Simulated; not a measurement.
Ionisation ladder of tantalum, from Ta I to Ta XXII. Each ion is in the ground configuration listed by NIST, and IE = E(next ion) - E(this ion). Calculated with a radial shooting solver on a logarithmic mesh with Libxc functionals: non-relativistic Kohn-Sham, TPSS, spin-polarised, spherical densities, point nucleus; open shells are filled with parallel spins first (spin-orbit coupling, left out, can overturn this in heavy ions); meta-GGA in the generalised Kohn-Sham scheme; relativity is left out, which matters for an element this heavy.

species,configuration,"IE, Delta-SCF (eV)",-e(HOMO) (eV),HOMO,<r> HOMO (bohr),"IE, NIST (eV)",kind,error (eV)
Ta I,[Xe] 4f14 5d3 6s2,6.362,3.990,6s down,3.80,7.550,exp.,-1.187
Ta II,[Xe] 4f14 5d3 6s1,13.753,10.840,6s up,3.28,16.2,semi-emp.,-2.447
Ta III,[Xe] 4f14 5d3,25.027,19.670,5d up,1.92,23,theory,+1.927
Ta IV,[Xe] 4f14 5d2,36.457,30.575,5d up,1.80,35,theory,+1.457
Ta V,[Xe] 4f14 5d1,48.782,42.487,5d up,1.70,48.27,semi-emp.,+0.510
Ta VI,[Xe] 4f14,102.74,89.669,4f,0.612,94.01,semi-emp.,+8.7
Ta VII,[Xe] 4f13,120.03,111.63,5p down,1.24,119,theory,+1.0
Ta VIII,[Kr] 4d10 4f13 5s2 5p5,137.00,128.48,5p down,1.22,139,theory,-2.0
Ta IX,[Kr] 4d10 4f13 5s2 5p4,154.07,145.54,5p down,1.20,159,theory,-4.9
Ta X,[Kr] 4d10 4f13 5s2 5p3,176.99,167.85,5p up,1.18,180,theory,-3.0
Ta XI,[Kr] 4d10 4f13 5s2 5p2,195.37,186.16,5p up,1.16,213,theory,-17.6
Ta XII,[Kr] 4d10 4f13 5s2 5p1,213.78,204.59,5p up,1.14,235,theory,-21.2
Ta XIII,[Kr] 4d10 4f13 5s2,262.30,245.75,4f down,0.569,262,theory,+0.3
Ta XIV,[Kr] 4d10 4f12 5s2,296.32,275.05,5s down,1.05,304,theory,-7.7
Ta XV,[Kr] 4d10 4f11 5s2,310.05,300.07,5s down,1.03,338,theory,-28.0
Ta XVI,[Kr] 4d10 4f11 5s1,334.70,324.40,5s up,1.01,363,theory,-28.3
Ta XVII,[Kr] 4d10 4f11,384.61,366.00,4f down,0.535,396,theory,-11.4
Ta XVIII,[Kr] 4d10 4f10,422.65,403.43,4f down,0.524,439,theory,-16.3
Ta XIX,[Kr] 4d10 4f9,461.88,442.07,4f down,0.514,482,theory,-20.1
Ta XX,[Kr] 4d10 4f8,502.23,481.87,4f down,0.504,530,theory,-27.8
Ta XXI,[Kr] 4d10 4f7,555.00,533.61,4f up,0.491,570,theory,-15.0
Ta XXII,[Kr] 4d10 4f6,598.52,576.57,4f up,0.483,610,theory,-11.5

Reference values: NIST Atomic Spectra Database (exp. = measured, semi-emp. = semi-empirical, theory = theoretical value adopted there). Errors are taken from the NIST values before rounding. The ionisation energy per charge of the ion left behind rises most, in proportion, at Ta VI ([Xe] 4f14), from 9.756 to 17.124 eV. Against the entries that are not theoretical the mean signed error is -5.1 % and the largest -15.7 %. Relativity is left out here, which matters for elements this heavy. Open shells are spherical and high-spin; term and fine-structure splittings are not resolved.

Cost: 23 timed runs behind this took 0.18 to 0.27 s of wall time each (median 0.21 s), on one thread (processor not recorded).
